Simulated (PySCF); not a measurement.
Choosing a molecule for a target property.

All species are isolated and taken at one optimised geometry, non-relativistic unless stated; the electronic structure was computed with PySCF and density fitting.

The conformers computed, where there is a choice (atom-mapped SMILES and torsion angles):
- `[CH3:1][Se+:2]([CH3:3])[B-:4]([Cl:5])([Cl:6])[Cl:7]`: C1–Se2–B4–Cl5 171°
- `[CH3:1][O:2][SiH:3]([PH2:4])[PH2:5]`: C1–O2–Si3–P4 -58°, H–P4–Si3–O2 -178°, H–P4–Si3–O2 -84°, H–P5–Si3–O2 -47°, H–P5–Si3–O2 47°
- `[CH3:1][Se:2][c:3]1[cH:4][cH:5][c:6]([F:7])[cH:8][cH:9]1`: C1–Se2–C3–C4 1°

(1) Wanted: static isotropic polarisability above 104 au (wB97X-D/def2-SVPD) and smallest rotational constant below 1 GHz (PBE0-D3(BJ)/def2-SVP), at PBE0-D3(BJ)/def2-SVP geometries. Which candidate meets both?
A. `C(#C[SiH3])[SiH2]Br`
B. `C[Se+](C)[B-](Cl)(Cl)Cl`
C. `CO[SiH](P)P`
D. `[Br][Be][Br]`

(2) Wanted: dipole moment below 1 D (wB97X-D/def2-SVPD) and lowest singlet excitation above 6.7 eV (TDDFT wB97X-D/def2-SVPD), at PBE0-D3(BJ)/def2-SVP geometries. Which candidate meets both?
A. `C[Se+](C)[B-](Cl)(Cl)Cl`
B. `C[Se]c1ccc(F)cc1`
C. `CO[SiH](P)P`
D. `[SiH3]C#C[SiH2]Br`
E. `[Br][Be][Br]`

(3) Wanted: HOMO–LUMO gap below 10.8 eV (wB97X-D/def2-SVPD) and HOMO energy below -10 eV (wB97X-D/def2-SVPD), at PBE0-D3(BJ)/def2-SVP geometries. Which candidate meets both?
A. `CO[SiH](P)P`
B. `[SiH3]C#C[SiH2]Br`
C. `[Br][Be][Br]`
D. `C[Se]c1ccc(F)cc1`
E. `C[Se+](C)[B-](Cl)(Cl)Cl`

## Answers

(1) B. Computed values:
```csv
species,static isotropic polarisability,smallest rotational constant
[Br][Be][Br],56.5 au,0.841 GHz
CO[SiH](P)P,99.5 au,1.087 GHz
C(#C[SiH3])[SiH2]Br,101.3 au,0.501 GHz
C[Se+](C)[B-](Cl)(Cl)Cl,107.2 au,0.772 GHz
```

(2) E. Computed values:
```csv
species,dipole moment,lowest singlet excitation
[Br][Be][Br],0.00 D,6.99 eV
CO[SiH](P)P,0.84 D,6.26 eV
[SiH3]C#C[SiH2]Br,1.58 D,5.35 eV
C[Se]c1ccc(F)cc1,1.82 D,4.70 eV
C[Se+](C)[B-](Cl)(Cl)Cl,6.21 D,6.44 eV
```

(3) B. Computed values:
| species | HOMO–LUMO gap | HOMO energy |
| --- | --- | --- |
| C[Se]c1ccc(F)cc1 | 8.74 eV | -7.71 eV |
| [SiH3]C#C[SiH2]Br | 10.54 eV | -10.21 eV |
| CO[SiH](P)P | 10.66 eV | -9.07 eV |
| C[Se+](C)[B-](Cl)(Cl)Cl | 10.94 eV | -9.84 eV |
| [Br][Be][Br] | 11.73 eV | -10.75 eV |

Wall time of the runs: TDDFT wB97X-D/def2-SVPD (5 runs, 3 to 16 atoms), 6.6 to 93 s each; PBE0-D3(BJ)/def2-SVP geometry optimisation (4 runs, 3 to 13 atoms), 5.4 s to 3.4 min each. They ran on one thread of Arm Neoverse V2 (where recorded). Each time covers all that its run computed. Some hosts were shared with other jobs.
